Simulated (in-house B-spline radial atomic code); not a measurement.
## LDA exchange-only excitations of Ra

Method: LDA exchange-only. Computed with a B-spline radial code for spherical atoms: linear response of the closed shell [Rn] 7s2 with the functional's adiabatic kernel; scalar-relativistic (spin-free one-electron X2C), finite nucleus, no spin-orbit coupling, no double excitations, S, P, D and F terms only; shells from n = 5 respond.

Spin-orbit coupling is strong here, so these LS terms don't match observed levels.

Command:
```bash
python run_td.py task.json out
```
Settings (radii: box in bohr, nucleus in fm):
```
Z                        88
electrons                88
configuration            [Rn] 7s2
hamiltonian              x2c
method                   lda,
box_radius               75
rms_radius               5.7211
intervals                76
```

Cost of the run: 2.1 s on 1 thread of Arm Neoverse N1 (shared host).

The lowest states, in the order of their Tamm-Dancoff energies; the method's threshold (minus the highest occupied level) is 2.629 eV. Labels give the largest channel, * marks a mixed state, and oscillator strengths are full-response dipole values. Measured ¹D terms are left out, since they can mix with doubly excited terms. Semilocal kernels can invert the small singlet-triplet splittings of Rydberg terms. Energies in eV:

| state | full response | Tamm-Dancoff | oscillator strength | measured (J-weighted term) |
| --- | --- | --- | --- | --- |
| 7s → 6d 3D | ? | ? | - | ? |
| 7s → 7p 3P | 1.359 | 1.509 | - | 1.908 |
| 7s → 6d 1D | 2.270 | 2.303 | - | - |
| 7s → 7p 1P | 2.446 | 2.514 | 1.49 | 2.568 |
| 7s → 8s 3S | ? | ? | - | ? |

Question: Where does 7s → 6d 3D lie?

Answer: At 1.225 eV in full response, 1.402 eV in Tamm-Dancoff; measured 1.769 eV.

Question: Where does 7s → 8s 3S lie?

Answer: At 2.530 eV in full response, 2.539 eV in Tamm-Dancoff; measured 3.317 eV.

Question: How large is the singlet-triplet splitting of 7s → 6d (D terms) in Tamm-Dancoff?

Answer: 0.902 eV, from the unrounded values.

Question: What polarisabilities and dispersion coefficient does the method give?

Answer: Dipole 247.6 bohr³, quadrupole 8600 bohr⁵, C6 4887 hartree·bohr⁶ for two such species. Recommended dipole value: 246 ± 4 bohr³ (Schwerdtfeger and Nagle, table of static dipole polarizabilities (2023 update)), which includes relativity and correlation.
